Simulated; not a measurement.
C2H9GaSi (`CC[SiH2][GaH2]`). Charge 0, multiplicity 1.

```xyz
13

C    -0.102    1.113    1.355
C    -0.957    0.802    0.131
Si   -0.619   -0.907   -0.590
Ga    1.673   -1.226   -1.281
H    -0.323    2.103    1.761
H    -0.270    0.386    2.154
H     0.965    1.092    1.112
H    -0.784    1.547   -0.653
H    -2.021    0.865    0.382
H    -0.957   -1.944    0.432
H    -1.515   -1.158   -1.759
H     2.172   -2.611   -1.841
H     2.737   -0.063   -1.204
```

Question: List the harmonic frequencies (cm⁻¹, unscaled) at PBE0-D4/def2-TZVP. (Estimate.)

Answer: The calculation gave: 65, 68, 110, 216, 243, 316, 357, 404, 564, 637, 642, 732, 750, 802, 919, 983, 988, 1055, 1254, 1258, 1406, 1447, 1492, 1497, 1932, 1943, 2174, 2179, 3038, 3045, 3084, 3109, 3113.

Question: Is this a minimum?

Answer: Yes, all 33 modes are real.

Question: Give the ideal-gas thermochemistry at 298.15 K and 1 bar (rigid rotor, harmonic oscillator; point group C1, symmetry number 1).

Answer: Zero-point energy 250.2 kJ/mol; H(298) − E = 274.1 kJ/mol; entropy 375.4 J/(mol·K), of which translation 169.6, rotation 115.7, vibration 90.0; G(298) − E = 162.2 kJ/mol. Modes under 100 cm⁻¹ are hindered rotations or soft bends, so the harmonic entropy is rough.

Question: And at 400, 500, 600, 800 and 1000 K?

Answer: 
| T (K) | H − E (kJ/mol) | S (J/mol/K) | G − E (kJ/mol) |
| --- | --- | --- | --- |
| 400 | 288.0 | 415.3 | 121.9 |
| 500 | 304.0 | 450.9 | 78.6 |
| 600 | 321.9 | 483.5 | 31.8 |
| 800 | 362.4 | 541.5 | -70.8 |
| 1000 | 407.6 | 591.9 | -184.3 |

Wall times of runs on this molecule (13 atoms): PBE0-D4/def2-TZVP relaxation, 42 s; PBE0-D4/def2-TZVP vibrational analysis, 1.9 min. They ran on 4 threads of Intel Xeon 6975P-C. The hosts were shared, and the program was a development build.
